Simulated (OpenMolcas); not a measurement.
Ag5+ (d6) among equal point charges was computed by CASSCF with the d shell active (OpenMolcas, ANO-RCC-VTZP on the metal). Its lowest spin-free states, and all those of the highest spin:

```csv
2S+1,Degeneracy,E (cm-1)
5,2,0.0
5,3,1068
3,3,23025
3,2,23304
3,3,23947
3,3,24162
3,3,26379
3,1,26777
3,3,27155
3,3,27887
3,1,28760
3,3,29227
```

Q: Is the site octahedral, tetrahedral or cube-like, axial, or of lower symmetry?

A: The states with 2S+1 = 5 have orbital degeneracies 2, 3. Threefold states need a cubic site. For d6 at this spin an octahedron puts the threefold T2 below the twofold E and a tetrahedron or cube puts the twofold E below the threefold T2, so the site is a tetrahedron or a cube, which this pattern cannot tell apart. The first gap at this spin, 1070 cm-1, is |10Dq| in ligand-field theory. The run had Ag5+ among 4 point charges of -1.5 e arranged as a tetrahedron (Td), 2.07 Å from the ion.

Spin-orbit coupling mixes the spin-free states strongly: the lowest level takes only 67 % from its leading state, 5E. An orbital doublet at a regular site is open to a Jahn-Teller distortion, which this geometry leaves out. Without dynamic correlation the repulsion within the d shell is too large (B by tens of per cent), so at a given field states of lower spin stand too high. Point charges give a weaker field than real ligands, and real ions of this kind are as a rule low spin; the high spin found here belongs to the model. The ground term spreads over less than 5000 cm-1, several times less than with real ligands, so orbital moments are less quenched and χT lies further from the spin-only value than at real sites. This is an electrostatic model: the charges have no orbitals. No measured value stands beside these numbers.

Cost: the OpenMolcas run behind this took 29 s (wall time) on one thread of Arm Neoverse V1. The command was `OMP_NUM_THREADS=1 MOLCAS_MEM=1689 MOLCAS_PROJECT=a pymolcas a.inp > a.log`. The host was shared with other jobs, which can slow a run.
